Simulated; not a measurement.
Molecule: SeO3 (charge 0, singlet). SMILES: [Se+2]([O-])(=O)[O-]
Geometry: optimised at B3LYP-D3(BJ)/def2-TZVP.

Quantity: vertical triplet-singlet gap (E(triplet) - E(singlet); each state is the SCF solution reached for its spin; the molecule has degenerate orbitals, so one determinant may break the symmetry; for the triplet T1 is 0.153), in kcal/mol. Correlated levels leave the core frozen unless marked. Open shells are spin-unrestricted. Spin-orbit coupling is left out. The frozen core is the preceding noble-gas configuration, with the filled d and f shells of earlier blocks. No relativistic terms. From aug-cc-pVDZ to aug-cc-pVTZ the HF gap falls while the MP2 gap rises steeply, so the triplet has probably landed on different SCF solutions in the two basis sets: don't read this step as basis-set convergence. With so large a T1, the CCSD(T) gap is uncertain too. 

```
level                 program  vertical triplet-singlet gap (kcal/mol)
--------------------  -------  ---------------------------------------
HF/aug-cc-pVDZ        unnamed                                     69.0
HF/aug-cc-pVTZ        unnamed                                     64.2
HF/aug-cc-pVQZ        unnamed                                     63.8
SVWN5/def2-TZVPD      unnamed                                     77.1
PBE/def2-TZVPD        unnamed                                     76.5
B3LYP/def2-TZVPD      unnamed                                     83.6
PBE0/def2-TZVPD       unnamed                                     87.1
BHLYP/def2-TZVPD      unnamed                                     89.1
CAM-B3LYP/def2-TZVPD  unnamed                                     89.8
wB97X-V/def2-TZVPD    unnamed                                     95.0
MP2/aug-cc-pVDZ       unnamed                                    122.4
RI-MP2/aug-cc-pVTZ    unnamed                                    143.0
RI-MP2/aug-cc-pVQZ    unnamed                                    143.8
CCSD(T)/aug-cc-pVDZ   unnamed                                     91.8
```
